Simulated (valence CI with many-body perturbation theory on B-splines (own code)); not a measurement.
E1 transitions of Fr LVII

Method: configuration interaction combined with many-body perturbation theory (CI+MBPT): three valence electrons over a frozen Dirac-Fock core [Ar] 3d10, a basis of 11 s, 11 p, 9 d, 7 f, 5 g, 2 h, 1 i functions for each j, with the one-electron correlation potential Σ1 (screened to all orders), the two-electron term Σ2, the three-electron term Σ3, Breit, model QED; selected single and double excitations, second order for the rest (own B-spline code, finite nucleus).

No measured spectrum was set against this ion. As an estimate, large intervals hold to a few tenths of a per cent, small ones and those within an open d or f shell to about a per cent.

Lines 151 to 200 of 282 in falling wavelength, among levels below 8186.8 × 10³ cm⁻¹, chosen from the strongest by gf and those to the six lowest levels. Wavelengths and rates use the calculated energies. Electric multipoles are in the length gauge, E1 and E2 with the static RPA response of the core. Weak lines are less certain than strong ones. Lines between different terms over intervals too small for the method are left out, as are lines whose strength nearly cancels. Where a level lies close to another of its J and parity, the split of strength between their lines is uncertain. The highest levels of a list are the least certain.

Levels are named by their leading jj configuration (3d3/2^4 stands for four electrons in 3d with j = 3/2), which in mixed levels can hold well under half, so a name can repeat and another be missing. Letters in brackets count levels of one name in rising energy.

```csv
λ vac (Å),Upper,Lower,A (s⁻¹),S (a.u.)
33.39,(4p1/2 4p3/2 4d3/2) J=3/2 [b],(4s 4p1/2 4d3/2) J=1/2,5.94e+11,4.36e-02
33.33,(4p1/2 4p3/2^2) J=1/2,(4s 4p1/2 4p3/2) J=3/2 [b],1.95e+12,7.13e-02
33.30,(4p1/2 4p3/2 4d5/2) J=7/2 [b],(4s 4p1/2 4d5/2) J=5/2 [b],4.53e+11,6.61e-02
33.22,(4p1/2 4p3/2 4d3/2) J=7/2,(4s 4p1/2 4d3/2) J=5/2,1.79e+12,2.59e-01
33.21,(4p1/2^2 4p3/2) J=3/2,(4s 4p1/2^2) J=1/2,9.68e+11,7.00e-02
33.17,(4p1/2 4p3/2 4d5/2) J=3/2 [a],(4s 4p1/2 4d5/2) J=5/2 [a],4.71e+11,3.39e-02
33.17,(4p1/2 4p3/2 4d3/2) J=1/2 [b],(4s 4p1/2 4d3/2) J=1/2,1.00e+12,3.61e-02
33.15,(4s 4p1/2 4p3/2) J=3/2 [b],(4s^2 4p1/2) J=1/2,1.44e+12,1.04e-01
33.15,(4p1/2 4p3/2 4d3/2) J=5/2 [a],(4s 4p1/2 4d3/2) J=3/2 [a],7.13e+11,7.69e-02
33.06,(4p1/2 4p3/2 4d5/2) J=1/2,(4s 4p1/2 4d5/2) J=3/2,9.70e+11,3.46e-02
33.02,(4p1/2 4p3/2 4d5/2) J=5/2 [a],(4s 4p1/2 4d5/2) J=5/2 [a],1.31e+11,1.39e-02
33.00,(4p1/2 4p3/2^2) J=3/2,(4s 4p1/2 4p3/2) J=5/2,2.17e+11,1.54e-02
32.98,(4p1/2 4p3/2 4d5/2) J=3/2 [b],(4s 4p1/2 4d5/2) J=5/2 [b],6.96e+11,4.92e-02
32.97,(4s 4p3/2^2) J=1/2,(4s^2 4p3/2) J=3/2,1.83e+12,6.49e-02
32.94,(4s 4p1/2 4p3/2) J=1/2,(4s^2 4p1/2) J=1/2,2.57e+12,9.08e-02
32.91,(4p1/2 4p3/2 4d3/2) J=3/2 [a],(4s 4p1/2 4d3/2) J=3/2 [a],1.21e+12,8.50e-02
32.89,(4s 4p3/2 4d3/2) J=1/2 [b],(4s^2 4d3/2) J=3/2,2.81e+12,9.88e-02
32.88,(4s 4p3/2 4d3/2) J=5/2 [b],(4s^2 4d3/2) J=3/2,3.79e+12,3.99e-01
32.87,(4p1/2 4p3/2^2) J=5/2,(4s 4p1/2 4p3/2) J=5/2,1.02e+12,1.07e-01
32.87,(4p1/2 4p3/2 4d3/2) J=1/2 [a],(4s 4p1/2 4d3/2) J=3/2 [a],1.79e+12,6.26e-02
32.82,(4s 4d3/2^2) J=3/2,(4s 4p1/2 4d5/2) J=5/2 [b],4.77e+11,3.33e-02
32.71,(4s 4p3/2 4d5/2) J=3/2 [b],(4s^2 4d5/2) J=5/2,2.20e+12,1.52e-01
32.64,(4p1/2 4p3/2 4d5/2) J=7/2 [b],(4s 4p1/2 4d5/2) J=7/2,5.96e+11,8.19e-02
32.61,(4s 4p3/2^2) J=3/2,(4s^2 4p3/2) J=3/2,3.82e+12,2.62e-01
32.35,(4s 4p3/2 4d5/2) J=5/2 [b],(4s^2 4d5/2) J=5/2,2.05e+12,2.06e-01
32.07,(4p1/2 4p3/2^2) J=3/2,(4s 4p1/2 4p3/2) J=3/2 [a],1.56e+12,1.01e-01
31.94,(4p1/2 4p3/2^2) J=5/2,(4s 4p1/2 4p3/2) J=3/2 [a],3.69e+09,3.56e-04
31.93,(4p1/2 4p3/2 4d5/2) J=5/2 [b],(4s 4p1/2 4d5/2) J=5/2 [a],7.86e+11,7.58e-02
31.80,(4p1/2 4p3/2 4d3/2) J=5/2 [b],(4s 4p1/2 4d3/2) J=5/2,1.42e+11,1.35e-02
31.62,(4p3/2^3) J=3/2,(4s 4p3/2^2) J=5/2,8.33e+11,5.20e-02
31.17,(4p1/2 4p3/2^2) J=1/2,(4s 4p1/2 4p3/2) J=3/2 [a],8.60e+10,2.57e-03
31.00,(4p1/2 4p3/2 4d3/2) J=5/2 [b],(4s 4p1/2 4d3/2) J=3/2 [a],1.91e+11,1.68e-02
29.90,(4s 4p1/2 4d3/2) J=3/2 [a],(4s 4p1/2^2) J=1/2,8.89e+10,4.69e-03
29.72,(4s 4p3/2 4d3/2) J=3/2 [a],(4s 4p1/2 4p3/2) J=3/2 [b],6.76e+09,3.50e-04
29.71,(4s 4p3/2 4d3/2) J=1/2 [a],(4s 4p1/2 4p3/2) J=3/2 [b],9.15e+10,2.37e-03
29.69,(4s 4p3/2 4d3/2) J=5/2 [a],(4s 4p1/2 4p3/2) J=3/2 [b],6.81e+10,5.28e-03
29.65,(4p1/2 4p3/2 4d3/2) J=3/2 [a],(4p1/2^2 4p3/2) J=3/2,1.93e+11,9.93e-03
29.26,(4p1/2 4p3/2 4d5/2) J=3/2 [b],(4s 4p1/2 4d3/2) J=1/2,9.08e+11,4.49e-02
29.13,(4s 4d3/2^2) J=3/2,(4s 4p1/2 4d3/2) J=1/2,1.69e+12,8.24e-02
28.84,(4s 4d3/2^2) J=5/2,(4s 4p1/2 4d3/2) J=3/2 [b],3.55e+12,2.52e-01
28.70,(4s 4p3/2 4d3/2) J=3/2 [a],(4s 4p1/2 4p3/2) J=5/2,5.03e+11,2.35e-02
28.67,(4s 4p3/2 4d3/2) J=5/2 [a],(4s 4p1/2 4p3/2) J=5/2,2.01e+12,1.41e-01
28.52,(4s 4p3/2 4d3/2) J=3/2 [b],(4s 4p1/2 4p3/2) J=1/2,1.62e+12,7.44e-02
28.37,(4s 4p3/2 4d3/2) J=3/2 [b],(4s 4p1/2 4p3/2) J=3/2 [b],1.74e+12,7.82e-02
28.34,(4s 4p3/2 4d3/2) J=7/2,(4s 4p1/2 4p3/2) J=5/2,2.71e+12,2.43e-01
28.31,(4s 4d3/2^2) J=1/2,(4s 4p1/2 4d3/2) J=3/2 [b],3.83e+12,8.57e-02
28.23,(4p1/2 4p3/2 4d3/2) J=3/2 [b],(4p1/2^2 4p3/2) J=3/2,3.99e+12,1.77e-01
28.14,(4s 4d3/2^2) J=1/2,(4s 4p1/2 4d3/2) J=1/2,2.22e+12,4.88e-02
28.11,(4s 4p1/2 4d3/2) J=1/2,(4s 4p1/2^2) J=1/2,3.75e+12,8.21e-02
28.09,(4p1/2 4p3/2 4d3/2) J=5/2 [b],(4p1/2^2 4p3/2) J=3/2,2.74e+12,1.80e-01
```

Run time: the calculation behind this took 3.6 min (wall time) on one thread of Intel Xeon Platinum 8259CL (Skylake/Cascade Lake). The host was shared with other jobs, which can slow a run.
